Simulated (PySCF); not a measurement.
Species: C₂BCl₂ (doublet state).
SMILES: `[C]#CB(Cl)Cl`

The calculation used PySCF 2.14.0, PBE0-D3(BJ)/def2-SVP geometry optimisation, gas phase.

Take the most abundant isotopes and a rigid rotor. 

Q: What are A, B and C (MHz)?

A: Ia = 159.65, Ib = 170.03, Ic = 329.68 u·Å²; 505379 MHz·u·Å²/I gives A = 3166, B = 2972, C = 1533 MHz.

Q: Classify the top.

A: An asymmetric top; Ray's κ = 0.763.

Q: Is it planar, by Δ = Ic − Ia − Ib?

A: Planar: Δ = Ic − Ia − Ib = 0.00 u·Å². For a rigid frame Δ = −2 Σ m c², so it vanishes when all atoms lie in the ab plane; here none is more than 0.01 Å from it.

Q: Give the coordinates in the principal-axis frame, origin at the centre of mass.

A: The sense of each axis is arbitrary; atoms in the order of the calculation.
```json
{"atom": "C1", "mass (u)": "12.000", "a (Å)": "2.835", "b (Å)": "-0.020", "c (Å)": "0.001"}
{"atom": "C2", "mass (u)": "12.000", "a (Å)": "1.612", "b (Å)": "-0.012", "c (Å)": "-0.001"}
{"atom": "B3", "mass (u)": "11.009", "a (Å)": "0.094", "b (Å)": "-0.001", "c (Å)": "-0.002"}
{"atom": "Cl4", "mass (u)": "34.969", "a (Å)": "-0.766", "b (Å)": "1.516", "c (Å)": "0.000"}
{"atom": "Cl5", "mass (u)": "34.969", "a (Å)": "-0.789", "b (Å)": "-1.505", "c (Å)": "0.000"}
```

Q: Which types of transition are allowed, and where do some lines up to J = 4 fall?

A: The dipole components are |μa| = 0.55 D, |μb| = 0.00 D, |μc| = 0.00 D; the symmetry axis of this C2v structure is a, so μb and μc vanish by symmetry and there are no b-type or c-type lines. Some lines, for components of 0.1 D or more:

```tsv
type	branch	J(Ka,Kc)	MHz	lower level (cm⁻¹)
a	Q	2(2,0) ← 2(2,1)	1264	0.573
a	Q	1(1,0) ← 1(1,1)	1439	0.157
a	Q	4(3,1) ← 4(3,2)	3679	1.843
a	Q	3(2,1) ← 3(2,2)	4040	1.023
a	Q	2(1,1) ← 2(1,2)	4318	0.409
a	R	1(0,1) ← 0(0,0)	4505	0.000
a	R	2(1,2) ← 1(1,1)	7571	0.157
a	Q	3(1,2) ← 3(1,3)	7601	0.767
a	R	2(0,2) ← 1(0,1)	7746	0.150
a	R	2(1,1) ← 1(1,0)	10450	0.205
a	Q	4(1,3) ← 4(1,4)	10714	1.227
a	R	3(0,3) ← 2(0,2)	10740	0.409
a	R	3(2,2) ← 2(2,1)	13515	0.573
a	R	4(1,4) ← 3(1,3)	13796	0.767
a	R	3(2,1) ← 2(2,0)	16291	0.615
a	R	4(2,3) ← 3(2,2)	16827	1.023
a	R	4(1,3) ← 3(1,2)	16910	1.020
a	R	4(3,1) ← 3(3,0)	22010	1.231
```

For this open shell read J as N, the rotation without spin; fine and hyperfine splittings come on top. PBE0-D3(BJ)/def2-SVP frequencies: not computed here. ⟨S²⟩ = 0.799 (exact for a doublet: 0.75). Zero-point vibration and centrifugal distortion are left out. Quadrupole hyperfine structure (11B, 35Cl) is left out.

Time and hardware: the PBE0-D3(BJ)/def2-SVP geometry optimisation behind this (5 atoms in its input) needed 20 s of wall time on one thread (processor not recorded).
